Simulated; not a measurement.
Rn60+, configuration [Ar] 3d8.

All-electron calculation, Dirac Kohn-Sham, PBE, spin-unpolarised, spherical densities, finite nucleus; open shells are shared between the two j in proportion to 2j + 1; Fermi nuclear charge, rms radius 5.6915 fm. Program: a radial shooting solver on a logarithmic mesh with Libxc functionals.

Energy parts (hartree):
part                       energy
total                 -20351.9782
kinetic                24576.0237
electron-nucleus      -47660.4877
Hartree                 3009.1636
exchange-correlation    -276.6777

Orbitals (lengths in bohr, moments of r in powers of bohr; <r^-3> diverges for s and p1/2):
orbital  occ.  eigenvalue (hartree)  <1/r>      <r>      <r^2>  <r^-3>
1s1/2       2             -3758.657  109.2  0.01504  0.0003153       -
2s1/2       2             -798.2075  27.34  0.06231   0.004663       -
2p1/2       2             -774.6176  27.29  0.05083   0.003250       -
2p3/2       4             -672.7515  21.16  0.06016   0.004404   27950
3s1/2       2             -291.3749  10.33   0.1579    0.02861       -
3p1/2       2             -281.2030  10.24   0.1483    0.02567       -
3p3/2       4             -256.4841  8.626   0.1636    0.03101    7285
3d3/2     3.2             -240.8492  8.500   0.1408    0.02306    1297
3d5/2     4.8             -235.5160  8.152   0.1454    0.02447    1038
4s1/2       0             -147.6380  5.151   0.3071     0.1064       -
4p1/2       0             -143.2002  5.088   0.3008     0.1029       -
4p3/2       0             -134.2487  4.507   0.3217     0.1175    2731
4d3/2       0             -127.7009  4.408   0.3049     0.1067   492.0
4d5/2       0             -125.7300  4.281   0.3107     0.1105   388.3

The highest occupied level is 3d5/2 at -6408.7 eV. The electron density at the nucleus is 3.731e+06 e/bohr^3. Summed over all electrons, <r^2> = 0.4579 bohr^2, which gives a Langevin (diamagnetic) susceptibility term of -0.363 x 10^-6 cm^3/mol.

Timing: the calculation behind this needed 0.08 s of wall time on one thread (processor not recorded).
